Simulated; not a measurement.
One change: `C#CN(C)[SiH3]` becomes `[BH2][AlH][N](C)[SiH3]`.

PBE0-D4/def2-TZVP geometries, multiplicity 1. Each molecule was computed in one conformer, which needn't be the lowest.

```csv
property,`C#CN(C)[SiH3]`
LUMO energy (PBE0/def2-TZVPP) / eV,0.21
HOMO energy (B3LYP/def2-TZVPP) / eV,-6.09
HOMO–LUMO gap (PBE/def2-TZVPP) / eV,4.49
HOMO–LUMO gap (PBE0/def2-TZVPP) / eV,6.51
LUMO energy (ωB97M-V/def2-TZVPP) / eV,1.87
size of the dipole moment (PBE/def2-TZVPP) / D,1.47
```

(1) What does the change do to each property? (Estimate.)

Answers

(1) Computed: 
```tsv
property	`[BH2][AlH][N](C)[SiH3]`	shift
LUMO energy (PBE0/def2-TZVPP) / eV	-2.45	-2.66
HOMO energy (B3LYP/def2-TZVPP) / eV	-6.94	-0.85
HOMO–LUMO gap (PBE/def2-TZVPP) / eV	2.45	-2.04
HOMO–LUMO gap (PBE0/def2-TZVPP) / eV	4.71	-1.80
LUMO energy (ωB97M-V/def2-TZVPP) / eV	-0.48	-2.35
size of the dipole moment (PBE/def2-TZVPP) / D	1.17	-0.30
```

With PBE0 the HOMO falls by 0.85 eV and the LUMO falls by 2.66 eV, so the gap narrows by about 1.81 eV. PBE moves the HOMO by -0.79 eV and ωB97M-V by -0.96 eV. Dipoles are sizes alone; their direction can turn.

Positive LUMOs are unbound, so they and the gaps depend on the basis.

B3LYP here is the variant with VWN-RPA as its local correlation; programs differ in this.

Wall times of runs on species here (12 to 14 atoms): PBE0-D4/def2-TZVPP single point (2 runs), 3.6 to 4.1 s each; B97M-V/def2-TZVPP single point, 9.5 s; PBE0-D4/def2-TZVP relaxation (2 runs), 32 to 39 s each; PBE0-D4/def2-TZVP vibrational analysis, 2.2 min. They ran on 4 threads of AMD EPYC 7R13 or Arm Neoverse V2. The hosts were shared, and the program was a development build.
